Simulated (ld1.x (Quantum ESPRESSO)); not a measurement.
**PBEsol PAW dataset for Zn (Z = 30), scalar-relativistic all-electron reference.**

ld1.x (Quantum ESPRESSO) 7.5 was run on this input:

```
&input
   title='Zn', zed=30., rel=1, dft='PBESOL', iswitch=3,
   config='[Ar] 3d10 4s1 4p0 4f-2',
   nld=4, rlderiv=1.95, eminld=-3.0, emaxld=5.0, deld=0.02
 /
 &inputp
   pseudotype=3, lpaw=.true., tm=.true., lloc=-1, rcloc=1.10,
   nlcc=.true., rcore=0.80,
   which_augfun='PSQ', rmatch_augfun_nc=.true.,
   file_pseudopw='Zn.UPF', file_wfcaegen='ae.wfc', file_wfcncgen='nc.wfc', file_beta='beta', file_chi='chi', file_wfcusgen='us.wfc'
 /
7
4S  1  0   1.00   0.00  0.90  1.00  0.0
4S  1  0   0.00  -0.70  0.90  1.00  0.0
4P  2  1   0.00   0.00  1.70  1.80  0.0
4P  2  1   0.00   0.20  1.70  1.80  0.0
3D  3  2  10.00   0.00  1.20  1.50  0.0
3D  3  2   0.00  -1.05  1.20  1.50  0.0
4F  4  3  -2.00   0.20  1.55  1.75  0.0
 &test
   configts(1)='3d10 4s1 4p0'
 /
```

Command:

```bash
ld1.x < Zn.in > Zn.out
```

The program printed (shortened: banner, matrices, multipoles, cross overlaps and the repeated all-electron block are left out):

```
[... start of the log left out ...]
     Q pseudized with Bessel functions
     Expected ecutrho=     439.3777 due to l1=  0   l2=  2

     Estimated PAW energy = -240.232828 Ryd

     ------------------- End of pseudopotential generation -------------------

     Computing logarithmic derivative in   1.94950

       Warning: n=1, l=0 expected 0 nodes, found 1
       Setting wfc to zero for this iteration
       (This warning will only be printed once per wavefunction)

       Zero norm: self consistency problem; state:  2 (l=  0, j=0.0)
       Zero norm: self consistency problem; state:  2 (l=  0, j=0.0)
       Zero norm: self consistency problem; state:  2 (l=  0, j=0.0)
       Zero norm: self consistency problem; state:  2 (l=  0, j=0.0)
       Zero norm: self consistency problem; state:  2 (l=  0, j=0.0)
       Zero norm: self consistency problem; state:  2 (l=  0, j=0.0)
       Zero norm: self consistency problem; state:  2 (l=  0, j=0.0)
       Zero norm: self consistency problem; state:  2 (l=  0, j=0.0)
       Zero norm: self consistency problem; state:  2 (l=  0, j=0.0)
       Zero norm: self consistency problem; state:  2 (l=  0, j=0.0)
       Zero norm: self consistency problem; state:  2 (l=  0, j=0.0)
       Zero norm: self consistency problem; state:  2 (l=  0, j=0.0)
       Zero norm: self consistency problem; state:  2 (l=  0, j=0.0)
       Zero norm: self consistency problem; state:  2 (l=  0, j=0.0)

 %%%%%%%%%%%%%%%%%%%%%%%%%%%%%%%%%%%%%%%%%%%%%%%%%%%%%%%%%%%%%%%%%%%%%%%%%%%%%%
     Error in routine run_pseudo (1):
     Errors in PS-KS equation
 %%%%%%%%%%%%%%%%%%%%%%%%%%%%%%%%%%%%%%%%%%%%%%%%%%%%%%%%%%%%%%%%%%%%%%%%%%%%%%

     stopping ...
```

The run stopped because the pseudo-atom solver did not find the valence states with the expected number of nodes, which is the usual sign of a ghost state.

The run took about 0.63 s on one core of a shared server CPU.
